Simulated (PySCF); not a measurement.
CCl3, charge -1, singlet, geometry from GFN2-xTB (in this run its highest filled SCF level lies above zero, so its values depend strongly on the basis, on diffuse functions most of all). Base run: PySCF with TPSS/def2-SV(P).

The PySCF input:
```python
from pyscf import gto, scf, dft

mol = gto.M(
    atom='''
C    -0.011093   -0.010052    0.658198
Cl    0.000761    1.668324   -0.051984
Cl    1.445327   -0.832289   -0.065826
Cl   -1.442173   -0.832488   -0.114495
''',
    basis='def2-sv(p)',
    charge=-1,
    spin=0,
    verbose=4,
    symmetry=True,
)

mf = dft.RKS(mol)
mf.xc = 'tpss'
mf.kernel()
mf.analyze()
```

Each row names what was changed in the base input (with any setting that the change needs).

| change | ΔE vs base (mEh) | point group used | SCF cycles | outcome |
|---|---|---|---|---|
| base | 0.000 | Cs | 9 | converged |
| irrep_nelec = A':38 A":20 | - | - | 50 | not converged |
| symmetry = off | 0.000 | C1 | 9 | converged |
| irrep_nelec = A':34 A":24 | 400.0 | Cs | 10 | converged |
